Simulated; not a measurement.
Reaction (ligand exchange at a B–C bond): `BC[SiH2]Cl` + `NCS` → `BNCS` + `C[SiH2]Cl`

Program: an electronic-structure code. Geometries: PBE0-D4/def2-TZVP. ΔE: electronic, gas phase. CBS: MP2 limit from def2 TZ/QZ plus the TZ coupled-cluster correction, frozen cores. Functionals use def2-TZVPP. HSE06 is defined as in plane-wave codes. One conformer a species, not always the lowest.

(1) Is it downhill or uphill in electronic energy at CCSD(T)/CBS, and by how much? (Estimate.)

(2) What do these levels give: BLYP-D4, r2SCANh-D4, ωB97X-V, revPBE, HSE06, CAM-B3LYP? (An estimate is asked.)

Largest T1 diagnostic among the species: 0.013.

Results:

(1) Computed: Downhill: ΔE = -34.1 kcal/mol.

(2) The calculation gave: BLYP-D4 -36.1, r2SCANh-D4 -34.7, ωB97X-V -34.1, revPBE -34.2, HSE06 -34.4, CAM-B3LYP -36.2 kcal/mol.

From BLYP to BHLYP (50 % exact exchange), in def2-TZVPP and without D4, ΔE moves by +1.0 kcal/mol. At CCSD(T), def2-SVP lies −4.5 kcal/mol from the extrapolated value and def2-TZVPP −0.5 kcal/mol.

Wall-clock times of runs on species here: PBE0-D4/def2-TZVP vibrational analysis (4 runs), 53 s to 2.9 min each. They ran on 2 threads of various Arm Neoverse and Intel Xeon processors (where recorded). Some shared hosts; development build.
